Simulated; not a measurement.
fac-Cr(NCMe)3(CO)3 (C9H9CrN3O3). The state is a singlet with charge 0. Geometry r2SCAN-D4/def2-SVP, basis def2-TZVP.

```
atom    x (Å)    y (Å)    z (Å)
  C1  -2.5389   0.2393  -0.5692
  C2  -3.8860   0.7731  -0.5542
  C3   2.0060  -1.8478  -0.8418
  C4   0.5760  -0.8496   2.4063
  C5   0.7205  -0.8409   3.8481
  C6   0.1906  -1.2166  -2.5739
  C7   1.5953   1.8108  -1.0129
  C8   2.2309   3.0974  -1.2135
  C9  -0.4003  -2.7633  -0.5861
Cr10   0.3373  -1.0919  -0.7499
 N11  -1.4724  -0.2266  -0.6147
 N12   0.4777  -0.9067   1.2471
 N13   1.1144   0.7570  -0.8910
 O14   3.0618  -2.3339  -0.9062
 O15   0.1010  -1.3046  -3.7313
 O16  -0.8626  -3.8272  -0.4890
 H17  -4.5951   0.0133  -0.1890
 H18  -4.1913   1.0708  -1.5698
 H19  -3.9533   1.6550   0.1016
 H20   1.7821  -0.9304   4.1280
 H21   0.1736  -1.6877   4.2922
 H22   0.3250   0.0922   4.2784
 H23   2.0781   3.4426  -2.2484
 H24   3.3146   3.0220  -1.0311
 H25   1.8151   3.8537  -0.5299
```

```tsv
run	HOMO (eV)	LUMO (eV)
A	-3.83	-0.66
B	-3.75	-0.57
C	-4.61	0.14
D	-3.81	-0.90
```

Single mean-field runs in def2-TZVP are fitted with def2-universal-jkfit. No other spin state of charge 0 was run.

Q: The runs used B97M-V, PBE, PBE0, r2SCAN. Estimate which is which.

A: A r2SCAN (0 % exact exchange); B B97M-V (0 % exact exchange); C PBE0 (25 % exact exchange); D PBE (0 % exact exchange). Exact exchange lowers occupied and raises empty levels; among semilocal functionals meta-GGAs tend to open the gap a little, and such runs are hard to tell apart. The gap grows from 2.91 eV (PBE) to 4.75 eV (PBE0). The restricted singlet is unstable towards broken spin symmetry in Hartree–Fock (as tested in another run); at r2SCAN-D4/def2-TZVP, B97M-V/def2-TZVP, PBE0-D4/def2-TZVP, PBE-D4/def2-TZVP this wasn't settled.

Wall-clock times with 25 atoms in the input: PBE-D4/def2-TZVP single point, 6.5 s; r2SCAN-D4/def2-TZVP single point, 6.5 s; PBE0-D4/def2-TZVP single point, 8 s; B97M-V/def2-TZVP single point, 11 s. They ran on one NVIDIA H100 GPU, with 2 threads of AMD EPYC 7R13. Launch command: `dft run in.yaml --threads 2 --pin off --events-out ev --progress --plain --max-ram 22528MiB --backend cuda --devices 0, --max-vram 18GiB`. This isn't a like-for-like benchmark. The hosts and some GPUs were shared with other jobs. The program was a development build.
